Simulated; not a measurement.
Input:

```yaml
crystal:
  periodic: [false, false, false]
  atoms:
    - { symbol: F, position_ang: [1.5834, -2.0972, -0.7919] }
    - { symbol: Ga, position_ang: [0.6227, -1.7173, 0.6317] }
    - { symbol: C, position_ang: [0.1171, 0.6668, 1.3033] }
    - { symbol: C, position_ang: [-0.7362, 0.3801, 0.1707] }
    - { symbol: C, position_ang: [-0.0449, -0.007, -1.1074] }
    - { symbol: H, position_ang: [0.7786, -0.2067, 1.5407] }
    - { symbol: H, position_ang: [0.8218, 1.5387, 1.0783] }
    - { symbol: H, position_ang: [-1.4297, -0.4593, 0.4585] }
    - { symbol: H, position_ang: [-1.4384, 1.2795, 0.0246] }
    - { symbol: H, position_ang: [0.5591, 0.864, -1.4208] }
    - { symbol: H, position_ang: [-0.7683, -0.2984, -1.8671] }
basis:
  gaussian: { orbitals: def2-SVP }
hamiltonian:
  xc: b3lyp
relax:
  f_tol: 0.015
  max_steps: 40
```

Command:

```bash
$ dft run input.yaml --threads 2 --pin off --max-ram 3072MiB --backend cpu --events-out ev --progress --plain --runs-dir out
```

Hardware: 2 threads of Arm Neoverse V2 (shared host).

Problem. Roughly how long does this run take, and how much memory?

Solution. 58 s, with a peak of 0.3 GiB, for 16 ionic steps.
